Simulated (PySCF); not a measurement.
C7H7N.
Atom-mapped SMILES: `[CH2:1]=[CH:2][c:3]1[cH:4][cH:5][cH:6][cH:7][n:8]1` (hydrogens: H9, H10 on C1; H11 on C2; H12 on C4; H13 on C5; H14 on C6; H15 on C7)

The same species was optimised twice, with GFN2-xTB and with PBE0-D3(BJ)/def2-SVP (PySCF), and the same property calculations (PySCF, gas phase) were run on both structures.

```csv
coordinate,GFN2-xTB,PBE0-D3(BJ)/def2-SVP,change
C2–C3 (Å),1.459,1.470,+0.011
C1=C2 (Å),1.327,1.337,+0.010
C6–C7 (Å),1.388,1.398,+0.010
C4–C5 (Å),1.383,1.391,+0.008
C7–N8 (Å),1.317,1.324,+0.007
C3–N8 (Å),1.333,1.340,+0.007
C5–C6 (Å),1.386,1.391,+0.005
C3–C4 (Å),1.398,1.403,+0.005
C1–C2–C3 (°),123.4,123.8,+0.4
C2–C3–C4 (°),120.5,120.2,-0.3
C2–C3–N8 (°),117.9,118.2,+0.3
C3–C4–C5 (°),119.1,119.2,+0.1
C4–C5–C6 (°),118.8,118.7,-0.1
C3–N8–C7 (°),118.8,118.8,0.0
C4–C3–N8 (°),121.6,121.7,+0.1
C6–C7–N8 (°),123.7,123.7,0.0
C1–C2–C3–C4 (°),180,180,0
```

Rotational constants: A = 5380, B = 1656, C = 1266 MHz (GFN2-xTB) against A = 5327, B = 1631, C = 1248 MHz (PBE0-D3(BJ)/def2-SVP). Point groups within 0.08 Å: Cs and Cs.

On the GFN2-xTB structure: HOMO (eV) -6.86 [PBE0/pcSseg-1]; LUMO (eV) -1.32 [PBE0/pcSseg-1]; dipole (D) 1.82 [PBE0/pcSseg-1]; GIAO shielding of C1 (ppm) 58.1 [PBE0/pcSseg-1]; GIAO shielding of C2 (ppm) 44.2 [PBE0/pcSseg-1]; GIAO shielding of C3 (ppm) 26.6 [PBE0/pcSseg-1]; GIAO shielding of C4 (ppm) 58.7 [PBE0/pcSseg-1]; GIAO shielding of C5 (ppm) 44.2 [PBE0/pcSseg-1]; GIAO shielding of C6 (ppm) 60.1 [PBE0/pcSseg-1]; GIAO shielding of C7 (ppm) 31.5 [PBE0/pcSseg-1]; GIAO shielding of N8 (ppm) -75.3 [PBE0/pcSseg-1].

Problem. What do these properties become on the PBE0-D3(BJ)/def2-SVP structure?

Solution. 
| property | level | on GFN2-xTB | on PBE0-D3(BJ)/def2-SVP | change |
| --- | --- | --- | --- | --- |
| HOMO (eV) | PBE0/pcSseg-1 | -6.86 | -6.85 | +0.01 |
| LUMO (eV) | PBE0/pcSseg-1 | -1.32 | -1.36 | -0.04 |
| dipole (D) | PBE0/pcSseg-1 | 1.82 | 1.84 | +0.02 |
| energy, GFN2-xTB geometry as zero (kcal/mol) | PBE0/pcSseg-1 | 0.0 | -0.3 | -0.3 |
| GIAO shielding of C1 (ppm) | PBE0/pcSseg-1 | 58.1 | 55.3 | -2.8 |
| GIAO shielding of C2 (ppm) | PBE0/pcSseg-1 | 44.2 | 41.5 | -2.7 |
| GIAO shielding of C3 (ppm) | PBE0/pcSseg-1 | 26.6 | 24.9 | -1.7 |
| GIAO shielding of C4 (ppm) | PBE0/pcSseg-1 | 58.7 | 56.6 | -2.1 |
| GIAO shielding of C5 (ppm) | PBE0/pcSseg-1 | 44.2 | 42.5 | -1.7 |
| GIAO shielding of C6 (ppm) | PBE0/pcSseg-1 | 60.1 | 57.5 | -2.6 |
| GIAO shielding of C7 (ppm) | PBE0/pcSseg-1 | 31.5 | 29.2 | -2.3 |
| GIAO shielding of N8 (ppm) | PBE0/pcSseg-1 | -75.3 | -78.9 | -3.6 |

The heavy atoms differ by 0.014 Å rms after alignment. Among bonds between heavy atoms C1=C2, C2–C3 and C6–C7 change most and about equally (+0.010 to +0.011 Å). Changes are differences of the printed values. Neither structure is proved a minimum here.

The values belong to the conformer `[CH2:1]=[CH:2][c:3]1[cH:4][cH:5][cH:6][cH:7][n:8]1`: C1–C2–C3–C4 180°.

Wall-clock times with 15 atoms in the input: PBE0/pcSseg-1 NMR shielding (2 runs), 15 to 20 s each; PBE0-D3(BJ)/def2-SVP geometry optimisation, 26 s. They ran on one thread (processor not recorded). The times give a sense of scale, and aren't a controlled comparison.
